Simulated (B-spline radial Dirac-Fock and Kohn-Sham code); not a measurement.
U⁵⁺: photoemission with 4660 eV photons

System: the U⁵⁺ ion, [Rn] 5f1.

These are calculated numbers from a radial B-spline solver; the model is Dirac-Hartree-Slater photoionisation with all multipoles and Dirac-Fock thresholds. The asymmetry parameter β is from the dipole term alone. Kinetic energies are from the vacuum level. Open shells are spread statistically over j, without multiplet splitting.

```csv
subshell,electrons,binding (eV),kinetic (eV),σ (kb),β
3p3/2,4,4377.2,282.8,64.5,0.78
3d3/2,4,3797.1,862.9,103,0.80
3d5/2,6,3621.1,1038.9,?,?
4s,2,1515.8,3144.2,5.99,1.78
4p1/2,2,1349.3,3310.7,7.69,1.66
4p3/2,4,1118.1,3541.9,17.8,1.65
4d3/2,4,852.0,3808.0,18.2,1.38
4d5/2,6,809.5,3850.5,24.6,1.36
4f5/2,6,457.7,4202.3,7.65,1.04
4f7/2,8,447.0,4213.0,9.42,1.00
5s,2,393.3,4266.7,1.67,1.79
5p1/2,2,326.3,4333.7,1.98,1.72
5p3/2,4,271.9,4388.1,4.30,1.71
5d3/2,4,169.9,4490.1,3.47,1.44
5d5/2,6,161.6,4498.4,4.64,1.39
5f5/2,0.43,61.25,4598.8,0.0620,1.04
5f7/2,0.57,60.33,4599.7,0.0758,1.00
6s,2,108.3,4551.7,0.386,1.80
6p1/2,2,85.25,4574.8,0.413,1.73
6p3/2,4,74.13,4585.9,0.881,1.72
```

Task: What are σ and β for 3d5/2?

Result: σ = 140 kb, the largest of all subshells and 34 % of the total, and β = 1.00.
